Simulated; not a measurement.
Reactions of C₂H₇InSi, SMILES `C=[C]([SiH3])[InH2]`.

Calculated with an electronic-structure code (gas phase, PBE0-D4/def2-TZVP geometries, no zero-point term in ΔE). CBS: MP2 limit from def2 TZ/QZ plus the TZ coupled-cluster correction, frozen cores. This one scheme is used for every species. DFT in def2-TZVPP. def2 core potentials past Kr. For Br, In, Sb outer-core shells are correlated without core-valence functions, which leaves a few kJ/mol of doubt a bond. Scalar relativity is left out up to krypton. Each species was taken in one conformer, which may not be the lowest.

| reaction | B2PLYP (kcal/mol) | CCSD/CBS(def2) (kcal/mol) |
| --- | --- | --- |
| `C=[C]([SiH3])[InH2]` + NH₃ → `[NH2][InH2]` + `C=C[SiH3]` | -7.8 | -7.0 |
| `C=[C]([SiH3])[InH2]` + `[F][Sb]([F])[F]` → `[F][Sb]([F])[SiH3]` + `C=[C](F)[InH2]` | 36.3 | 38.2 |
| `C=[C]([SiH3])[InH2]` + `CBr` → `[Br][InH2]` + `C=C(C)[SiH3]` | -43.5 | -44.0 |
| `C=[C]([SiH3])[InH2]` + `BC(=C)C` → `BC(=C)C[SiH3]` + `C=[CH][InH2]` | 2.9 | 2.9 |
| `C=[C]([SiH3])[InH2]` + `[SiH3][SiH3]` → `C=C([SiH3])[SiH2][SiH3]` + `[InH3]` | -1.1 | -0.9 |
| `C=[C]([SiH3])[InH2]` + `FC1(F)C[SiH2]1` → `FC1([SiH3])C[SiH2]1` + `C=[C](F)[InH2]` | 4.2 | 4.9 |
| `C=[C]([SiH3])[InH2]` + CH₃SH → `CS[SiH3]` + `C=[CH][InH2]` | -11.6 | -11.2 |
| `C=[C]([SiH3])[InH2]` + `NB(O)Cl` → `NB(Cl)O[SiH3]` + `C=[CH][InH2]` | -18.5 | -18.2 |
| `C=[C]([SiH3])[InH2]` + `CC(C)(C)N` → `CC(C)(C)[NH][InH2]` + `C=C[SiH3]` | -7.4 | -7.6 |
| `C=[C]([SiH3])[InH2]` + H₂S → `[SH][InH2]` + `C=C[SiH3]` | -27.2 | -26.3 |

Question: Give the CCSD(T)/CBS values in the same order. (Estimate.)

Answer: the program gave: -6.5, 38.6, -42.9, 3.0, -0.8, 4.8, -11.0, -17.2, -8.0, -25.7 kcal/mol.

Largest T1 diagnostic: 0.016, for `[NH2][InH2]`.

Wall-clock times of runs on species here (3 to 18 atoms): PBE0-D4/def2-TZVPP single point (26 runs), 0.25 to 6.5 s each on 2 to 4 threads, plus one NVIDIA H100 GPU for 2 of the runs; PBE0-D4/def2-TZVP vibrational analysis (24 runs), 2.9 s to 5.1 min each on 2 to 4 threads. They ran on various AMD EPYC, Arm Neoverse and Intel Xeon processors (where recorded). Some hosts and some GPUs were shared with other jobs. The program was a development build.
